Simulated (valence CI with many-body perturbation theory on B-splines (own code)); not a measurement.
## E1 transitions of Bk64+

Calculated by valence CI with perturbative core correlation (CI+MBPT): five valence electrons over a frozen Dirac-Fock core [Ar] 3d10, radial functions for each j: 9 s, 9 p, 8 d, 6 f, 3 g, 1 h, with the one-electron correlation potential Σ1, the two-electron term Σ2, the three-electron term Σ3, Breit, model QED; selected CI, second order for the rest (own B-spline code, finite nucleus).

No measured spectrum was set against this ion. As an estimate, large intervals hold to a few tenths of a per cent, small ones and those within an open d or f shell to about a per cent. Among the levels kept, up to 520 cm⁻¹ of a level comes from second order outside the variational space, and about a tenth of that is noise between levels of different J, which matters for small intervals.

Lines 201 to 221 of 221 in falling wavelength, among levels below 1012.3 eV, chosen from the strongest by gf and those to the six lowest levels. Wavelengths and rates use the calculated energies. Electric multipoles are in the length gauge, E1 and E2 with the static RPA response of the core. Weak lines are less certain than strong ones. Lines between different terms over intervals too small for the method are left out, as are lines whose strength nearly cancels. The highest levels of a list are the least certain.

Levels are named by their leading jj configuration (3d3/2^4 stands for four electrons in 3d with j = 3/2), which in mixed levels can hold well under half, so a name can repeat and another be missing. Letters in brackets count levels of one name in rising energy.

| λ vac (Å) | Upper | Lower | A (s⁻¹) | S (a.u.) |
| --- | --- | --- | --- | --- |
| 18.31 | (4s^2 4p1/2 4p3/2 4d3/2) J=1/2 [b] | (4s^2 4p1/2^2 4p3/2) J=3/2 | 1.24e+13 | 7.52e-02 |
| 18.17 | (4s^2 4p1/2 4d3/2^2) J=3/2 | (4s^2 4p1/2^2 4d3/2) J=3/2 | 1.92e+13 | 2.28e-01 |
| 18.05 | (4s 4p1/2^2 4p3/2 4d5/2) J=1/2 | (4s^2 4p1/2^2 4d3/2) J=3/2 | 5.00e+10 | 2.90e-04 |
| 17.96 | (4s 4p1/2^2 4p3/2 4d5/2) J=3/2 [b] | (4s^2 4p1/2^2 4d3/2) J=3/2 | 3.43e+10 | 3.93e-04 |
| 17.87 | (4s 4p1/2^2 4p3/2 4d5/2) J=5/2 [b] | (4s^2 4p1/2^2 4d3/2) J=3/2 | 4.20e+09 | 7.09e-05 |
| 16.85 | (4s^2 4p1/2 4p3/2 4d5/2) J=3/2 [a] | (4s^2 4p1/2^2 4p3/2) J=3/2 | 7.82e+09 | 7.39e-05 |
| 16.83 | (4s^2 4p1/2 4d3/2 4d5/2) J=5/2 | (4s^2 4p1/2^2 4d3/2) J=3/2 | 1.52e+09 | 2.15e-05 |
| 16.79 | (4s^2 4p1/2 4p3/2 4d5/2) J=5/2 [a] | (4s^2 4p1/2^2 4p3/2) J=3/2 | 3.32e+10 | 4.65e-04 |
| 16.73 | (4s^2 4p1/2 4d3/2 4d5/2) J=3/2 [a] | (4s^2 4p1/2^2 4d3/2) J=3/2 | 2.99e+10 | 2.76e-04 |
| 16.68 | (4s^2 4p1/2 4d3/2 4d5/2) J=1/2 | (4s^2 4p1/2^2 4d3/2) J=3/2 | 5.36e+07 | 2.46e-07 |
| 16.48 | (4s^2 4p1/2 4p3/2 4d5/2) J=5/2 [b] | (4s^2 4p1/2^2 4p3/2) J=3/2 | 1.71e+10 | 2.27e-04 |
| 16.34 | (4s^2 4p1/2 4p3/2 4d5/2) J=3/2 [b] | (4s^2 4p1/2^2 4p3/2) J=3/2 | 5.14e+10 | 4.43e-04 |
| 16.33 | (4s^2 4p1/2 4p3/2 4f5/2) J=5/2 [a] | (4s^2 4p1/2^2 4d3/2) J=3/2 | 6.76e+08 | 8.71e-06 |
| 16.30 | (4s^2 4p1/2 4p3/2 4d5/2) J=1/2 | (4s^2 4p1/2^2 4p3/2) J=3/2 | 4.69e+10 | 2.01e-04 |
| 16.26 | (4s^2 4p1/2 4p3/2 4f5/2) J=5/2 [b] | (4s^2 4p1/2^2 4d3/2) J=3/2 | 3.79e+09 | 4.82e-05 |
| 16.26 | (4s^2 4p1/2 4p3/2 4f5/2) J=3/2 | (4s^2 4p1/2^2 4d3/2) J=3/2 | 2.81e+09 | 2.39e-05 |
| 16.08 | (4s^2 4p1/2 4d3/2 4d5/2) J=3/2 [b] | (4s^2 4p1/2^2 4d3/2) J=3/2 | 5.84e+09 | 4.80e-05 |
| 12.63 | (4s 4p1/2 4p3/2^3) J=3/2 [a] | (4s^2 4p1/2^2 4p3/2) J=3/2 | 1.41e+09 | 5.60e-06 |
| 12.46 | (4s 4p1/2 4p3/2^3) J=5/2 | (4s^2 4p1/2^2 4p3/2) J=3/2 | 3.90e+09 | 2.23e-05 |
| 12.27 | (4s 4p1/2 4p3/2^3) J=1/2 | (4s^2 4p1/2^2 4p3/2) J=3/2 | 2.47e+09 | 4.50e-06 |
| 12.25 | (4s 4p1/2 4p3/2^3) J=3/2 [b] | (4s^2 4p1/2^2 4p3/2) J=3/2 | 3.71e+09 | 1.34e-05 |

The run behind this took 4.3 min (wall time) on one thread of Arm Neoverse V1. The host was shared, so the time is rough.
